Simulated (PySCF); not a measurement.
# Trend along the halogens: MC cations

PBE0 with double-zeta basis sets in PySCF, for the lowest determinant that a PBE0 search found; no spin–orbit coupling. De refers to high-spin ground-configuration atoms (the charge goes to the atom of lower measured ionisation energy or higher electron affinity, which is not always the lowest computed limit). A positive dipole points towards C; it is taken about the centre of mass and depends on that origin.

```tsv
M	basis	charged atom	state (unpaired electrons)	Re (Å)	ωe (cm⁻¹)	De (eV)	μ (D)
F	aug-cc-pVDZ	C+	singlet (closed shell)	1.163	1765	7.73	1.07
Cl	cc-pVDZ/cc-pV(D+d)Z	C+	singlet (closed shell)	1.542	1224	6.74	-0.04
Br	cc-pVDZ/cc-pVDZ-PP	C+	singlet (closed shell)	1.700	1001	6.23	0.40
I	aug-cc-pVDZ/aug-cc-pVDZ-PP	I+	singlet (closed shell)	1.915	848	4.89	0.11
At	cc-pVDZ-PP/cc-pVDZ	At+	singlet (closed shell)	2.008	780	n/a	0.05
```

The shortest bond is that of CF⁺ (1.163 Å), the longest that of AtC⁺ (2.008 Å).

The rows differ in basis set, which adds steps of its own.

Down a group the atoms grow and get heavier, so bonds lengthen and wavenumbers fall; this series shows no clear exception.

These are scalar-relativistic numbers at best; spin–orbit coupling would shift them, the dissociation energy most. For an ion De counts to the pair picked by the measured ionisation energies or electron affinities, which need not be the lowest pair at this level.
